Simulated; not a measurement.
Results of a calculation; reference values are marked as such.
All-electron atom: Rf in [Rn] 5f14 6d2 7s2. Level of theory: scalar-relativistic Kohn-Sham, BLYP, spin-unpolarised, spherical densities, point nucleus (a radial shooting solver on a logarithmic mesh with Libxc functionals).

Local quantities along the radius. ELF = 1/(1 + alpha^2) is the electron localisation function; alpha = (tau - tau_W)/tau_unif compares the Pauli kinetic energy density with that of the uniform gas; s = |grad rho|/(2 (3 pi^2)^(1/3) rho^(4/3)) is the reduced gradient; r v_xc is r times the local exchange-correlation potential (hartree bohr). tau is taken from the large components.

r (bohr)    ELF    alpha       s   r v_xc
0.001473  0.999  0.02512  0.8308  -0.2373
0.002029  0.999  0.03444  0.7567  -0.2789
0.002772  0.997  0.05039  0.7164  -0.3256
0.003817  0.993  0.08203  0.7057  -0.3774
0.005257  0.978   0.1509  0.7242  -0.4281
0.007182  0.912   0.3105  0.7607  -0.4703
0.00989   0.671   0.7006  0.7702  -0.5015
0.01362   0.371    1.301  0.6306  -0.5274
0.01861   0.382    1.273  0.3700  -0.5918
0.02562   0.643   0.7444  0.2861  -0.7410
0.03529   0.748   0.5799  0.3871  -0.8629
0.04821   0.535   0.9316  0.4780  -0.8953
0.06639   0.358    1.339  0.2854  -0.9323
0.09143   0.643   0.7458  0.2229   -1.165
0.1249    0.615   0.7910  0.4060   -1.235
0.172     0.330    1.424  0.2697   -1.187
0.2369    0.668   0.7050  0.2150   -1.479
0.3236    0.580   0.8501  0.4922   -1.426
0.4457    0.315    1.474  0.3187   -1.247
0.6137    0.640   0.7493  0.2946   -1.463
0.8452    0.508   0.9839  0.4639   -1.388
1.155     0.481    1.039  0.5367   -1.272
1.59      0.454    1.096  0.7672   -1.101
2.19      0.244    1.763  0.9674  -0.8984
2.992     0.303    1.517  0.9574  -0.7940
4.12      0.390    1.252   1.435  -0.6828
5.673     0.112    2.818   2.793  -0.5240
7.751     0.006    12.64   6.217  -0.3414
10.67     0.000    81.52   16.27  -0.2170

On this mesh the ELF has minima near r = 0.016, 0.066, 0.17, 0.45, 2.5 bohr, which separate the shells, and maxima near 0.035 (0.75), 0.11 (0.70), 0.28 (0.70), 0.61 (0.64), 1.4 (0.50), 3.5 (0.39).

Cost: the calculation behind this took 0.26 s of wall time on one thread (processor not recorded).
